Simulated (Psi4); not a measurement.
Two rigid molecules brought together: H4Si ··· F2 (SMILES [SiH4] and FF). Monomers: optimised at B3LYP-D3(BJ) (def2-TZVP), held rigid. Orientation: lowest of the rigid-body minima from ten starts at GFN2-xTB. R is the distance of the centres of mass, along which the second monomer moves.

- PBE/def2-TZVP, counterpoise-corrected (Psi4)
- PBE-D3(BJ)/def2-TZVP, counterpoise-corrected (Psi4)
- B3LYP/def2-TZVP, counterpoise-corrected (Psi4)
- SAPT0/jun-cc-pVDZ, frozen core (Psi4)

Interaction energies in kJ/mol; the last columns give the difference from SAPT0:

| R / Å | PBE/def2-TZVP | PBE-D3(BJ)/def2-TZVP | B3LYP/def2-TZVP | SAPT0/jun-cc-pVDZ | PBE/def2-TZVP − SAPT0/jun-cc-pVDZ | PBE-D3(BJ)/def2-TZVP − SAPT0/jun-cc-pVDZ | B3LYP/def2-TZVP − SAPT0/jun-cc-pVDZ |
|---|---|---|---|---|---|---|---|
| 3.00 | 7.21 | 4.48 | 10.43 | 9.07 | -1.86 | -4.59 | 1.36 |
| 3.20 | 2.46 | 0.05 | 5.18 | 3.61 | -1.15 | -3.56 | 1.57 |
| 3.39 | 0.37 | -1.72 | 2.76 | 1.17 | -0.80 | -2.89 | 1.59 |
| 3.57 | -0.49 | -2.28 | 1.63 | 0.13 | -0.62 | -2.41 | 1.50 |
| 3.75 | -0.81 | -2.31 | 1.05 | -0.31 | -0.50 | -2.00 | 1.35 |
| 3.96 | -0.85 | -2.06 | 0.70 | -0.46 | -0.39 | -1.60 | 1.16 |
| 4.28 | -0.67 | -1.51 | 0.42 | -0.43 | -0.24 | -1.08 | 0.85 |
| 4.57 | -0.45 | -1.06 | 0.28 | -0.33 | -0.12 | -0.72 | 0.61 |
| 5.05 | -0.20 | -0.54 | 0.12 | -0.20 | 0.01 | -0.34 | 0.33 |
| 5.74 | -0.05 | -0.21 | 0.02 | -0.10 | 0.05 | -0.11 | 0.12 |
| 6.79 | -0.01 | -0.07 | 0.00 | -0.04 | 0.03 | -0.03 | 0.03 |
| 8.05 | 0.00 | -0.02 | 0.00 | -0.01 | 0.01 | -0.01 | 0.01 |

PBE/def2-TZVP is furthest from SAPT0/jun-cc-pVDZ at 3.00 (-1.86 kJ/mol, below); its mean absolute difference over the points is 0.48 kJ/mol.

PBE-D3(BJ)/def2-TZVP is furthest from SAPT0/jun-cc-pVDZ at 3.00 (-4.59 kJ/mol, below); its mean absolute difference over the points is 1.61 kJ/mol.

B3LYP/def2-TZVP is furthest from SAPT0/jun-cc-pVDZ at 3.39 (1.59 kJ/mol, above); its mean absolute difference over the points is 0.87 kJ/mol.
